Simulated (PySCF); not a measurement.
Predicted microwave data (PBE0-D3(BJ)/def2-SVP geometry optimisation, gas phase in PySCF) for one isomer of C3H8AlNO:

```
Rotational constants : A = 4420, B = 2254, C = 1558 MHz
Dipole components    : |μa| = 4.27 D, |μb| = 4.10 D, |μc| = 0.00 D
Inertial defect      : -14.22 u·Å²
κ                    : -0.51
```

Problem. Which structure is it? (One computed conformer of each.)
A. `[OH:1][CH2:2][CH2:3][C:4]#[N+:5][AlH3-:6]` with H–O1–C2–C3 -85°, O1–C2–C3–C4 57°
B. `[CH3:1][C:2]#[N+:3][AlH2-:4][O:5][CH3:6]` with N3–Al4–O5–C6 -86°
C. `[H]/N=[C]1\C[O+](C)[AlH2-]1`

Solution. C. It is [H]/N=[C]1\C[O+](C)[AlH2-]1, an asymmetric top, point group Cs. The candidates at the same level (rigid rotor, commonest isotopes):

```json
{"SMILES": "OCCC#[N+][AlH3-]", "A (MHz)": "4979", "B (MHz)": "1517", "C (MHz)": "1236", "μa (D)": "5.68", "μb (D)": "2.99", "μc (D)": "0.85", "Δ (u·Å²)": "-25.69", "point group": "C1", "rotor": "asymmetric top"}
{"SMILES": "[H]/N=[C]1\\C[O+](C)[AlH2-]1", "A (MHz)": "4420", "B (MHz)": "2254", "C (MHz)": "1558", "μa (D)": "4.27", "μb (D)": "4.10", "μc (D)": "0.00", "Δ (u·Å²)": "-14.22", "point group": "Cs", "rotor": "asymmetric top"}
{"SMILES": "CC#[N+][AlH2-][O]C", "A (MHz)": "5346", "B (MHz)": "1207", "C (MHz)": "1029", "μa (D)": "7.87", "μb (D)": "3.14", "μc (D)": "0.50", "Δ (u·Å²)": "-22.35", "point group": "C1", "rotor": "near-prolate asymmetric top"}
```

`CC#[N+][AlH2-][O]C` has B 46 % too low; `OCCC#[N+][AlH3-]` has B 33 % too low. In the right answer the mirror of this Cs structure is the ab plane, so μc vanishes by symmetry (the 0.01 D computed is a residue). No structure here is proved a minimum.

Run times: 3 timed runs behind this (PBE0-D3(BJ)/def2-SVP geometry optimisation; inputs of 14 atoms) took 62 s to 3.8 min of wall time each, on one thread of Arm Neoverse V2 (where recorded). Some hosts were shared with other jobs.
